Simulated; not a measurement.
All-electron atom: neutral arsenic in [Ar] 3d10 4s2 4p3 (the NIST ground configuration). Calculated with a radial shooting solver on a logarithmic mesh with Libxc functionals: Dirac Kohn-Sham, PBEsol, spin-unpolarised, spherical densities, point nucleus; open shells are shared between the two j in proportion to 2j + 1.

Radial electron density D(r) = 4 pi r^2 rho(r):

```
   r/bohr * D(r) (the largest magnitude, 46.2, reaches the edge; | marks zero)
 0.003459 |   *
 0.004577 |      *
 0.006008 |         *
 0.007886 |              *
  0.01043 |                     *
   0.0137 |                             *
  0.01812 |                                      *
  0.02379 |                                             *
  0.03147 |                                                *
  0.04131 |                                             *
  0.05422 |                                        *
  0.07174 |                                       *
  0.09417 |                                             *
   0.1246 |                                                      *
   0.1635 |                                                      *
   0.2147 |                                         *
    0.284 |                             *
   0.3728 |                               *
   0.4933 |                                    *
   0.6475 |                             *
   0.8499 |                *
    1.124 |      *
    1.476 |   *
    1.953 |  *
    2.563 | *
    3.392 |*
    4.452 *
    5.843 *
    7.732 *
```

D(r) has 3 maxima, at r = 0.0320, 0.143, 0.493 bohr, and minima at 0.0673, 0.310 bohr, inside which lie 2.10, 10.96 electrons.

The run behind this took 0.15 s of wall time on one thread (processor not recorded).
